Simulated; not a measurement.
Program: an electronic-structure code.

Input file:

```yaml
crystal:
  periodic: [false, false, false]
  atoms:
    - { symbol: Sn, position_ang: [-1.0548, 0.02, 0.7217] }
    - { symbol: C, position_ang: [1.3059, -0.0494, -0.1132] }
    - { symbol: "N", position_ang: [-1.0931, 0.0074, -1.2283] }
    - { symbol: H, position_ang: [0.2365, 0.0042, -1.0141] }
    - { symbol: H, position_ang: [-1.2228, 1.4155, 1.829] }
    - { symbol: H, position_ang: [-1.4539, -1.3403, 1.8114] }
    - { symbol: H, position_ang: [1.7913, 0.8478, -0.4882] }
    - { symbol: H, position_ang: [1.7541, -0.93, -0.5701] }
    - { symbol: H, position_ang: [1.5928, -0.1052, 0.9371] }
    - { symbol: H, position_ang: [-1.856, 0.1299, -1.8853] }
magnetization:
  spin_polarized: true
basis:
  gaussian: { orbitals: def2-SVP }
hamiltonian:
  xc: pbe0
neb:
  order_check: false
  images: 9
  f_tol: 0.05
  max_iterations: 8
  final_atoms:
    - { symbol: Sn, position_ang: [-1.0548, 0.02, 0.7217] }
    - { symbol: C, position_ang: [1.3059, -0.0494, -0.1132] }
    - { symbol: "N", position_ang: [-1.0931, 0.0074, -1.2283] }
    - { symbol: H, position_ang: [0.2365, 0.0042, -1.0141] }
    - { symbol: H, position_ang: [-1.2228, 1.4155, 1.829] }
    - { symbol: H, position_ang: [-1.4539, -1.3403, 1.8114] }
    - { symbol: H, position_ang: [1.7913, 0.8478, -0.4882] }
    - { symbol: H, position_ang: [1.7541, -0.93, -0.5701] }
    - { symbol: H, position_ang: [1.5928, -0.1052, 0.9371] }
    - { symbol: H, position_ang: [-1.856, 0.1299, -1.8853] }
  initial_path: idpp
```

Command:

```bash
$ dft run input.yaml --threads 2 --pin off --max-ram 3072MiB --backend cpu --events-out ev --progress --plain --runs-dir out
```

Question: What does the program answer?

Answer: The input was rejected before any iteration.

```
Error: invalid value for `neb.final_atoms`: is identical to crystal.atoms — the two endpoints must differ for a path to exist
```

Time and hardware: the PBE0/def2-SVP path search behind this (10 atoms in its input) lasted 0.02 s of wall time on 2 threads of Arm Neoverse V2. The host was shared, and the program was a development build.
